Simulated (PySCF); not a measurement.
Species: C5H9O3 (doublet state).
Cartesian coordinates in Å at the GFN2-xTB level; atoms count from 1:
```xyz
17
C5H9O3 angstrom
C      2.4591   -0.7555    0.3248
O      1.1118   -0.8047    0.0986
C      0.5716    0.3020   -0.5612
O      0.6726    1.4771    0.1981
C     -0.5410    1.5834    0.8943
O     -1.5316    1.1454    0.0168
C     -0.9588    0.1055   -0.7651
C     -1.4603   -1.2703   -0.3459
H      2.9649    0.1882    0.2433
H      2.8052   -1.5346    0.9733
H      1.1151    0.4781   -1.5018
H     -0.7159    2.6300    1.1512
H     -0.5137    0.9639    1.8106
H     -1.2329    0.3037   -1.8074
H     -2.5394   -1.3021   -0.4682
H     -0.9995   -2.0337   -0.9652
H     -1.2142   -1.4645    0.6939
```

The hyperfine couplings belong to this conformer and change with its torsions.

The species is `[CH2]O[C@@H]1OCO[C@@H]1C` [radical].

Computed with PySCF, UKS B3LYP, pcH-1 on C H O, non-relativistic, mean-field spin-orbit, GIAO. Geometry: GFN2-xTB, one conformer, isolated molecule. A GFN2-xTB geometry isn't a minimum of the functional, and hyperfine couplings can be far from their values at a DFT geometry. No stability test was run, so a lower SCF solution isn't excluded.

Task: Where do the isotropic ENDOR lines of H9/H10 and H11 fall at 342.0 mT, to first order?

Result: ν± = |νn ± a/2|, one line for each electron-spin manifold; νn = |g_N| × 7.62259 MHz/T × B.

```tsv
nuclei	isotope	g_N	νn (MHz)	a_iso (MHz)	lower line (MHz)	upper line (MHz)
H9/H10	1H	5.5857	14.56	-43.55	7.21	36.34
H11	1H	5.5857	14.56	10.03	9.55	19.58
```

Task: Which pairs are centred on the nuclear Larmor frequency, and which on half the coupling?

Result: Centred on νn, since |a| < 2νn: H11. Centred on |a|/2 and split by 2νn: H9/H10.

Task: At what field would the lower line of H11 fall to zero frequency?

Result: Where νn = |a|/2, that is B = 5.02 MHz/(5.5857 × 7.62259 MHz/T) = 118 mT, as far as first order holds there.

Means are taken over nuclei equivalent by connectivity, which assumes that they swap fast. The 1H value of -43.6 MHz is a mean of couplings from -47.0 to -40.1 MHz in this one geometry, not an average over conformers.

The Mulliken spin populations are largest on C1 (+0.95) and O2 (+0.11). C1 is the only atom above +0.15. The angles at C1 add up to 354.2°, so it is nearly planar; its axial dipolar tensor and the negative couplings of its protons fit spin in a p orbital normal to that plane.

Hardware: one thread of an Arm Neoverse V2, shared host with 96 logical CPUs at a one-minute load of 29. Cost: 62 s (grids of density and orbitals included), 0.96 GiB resident at most.
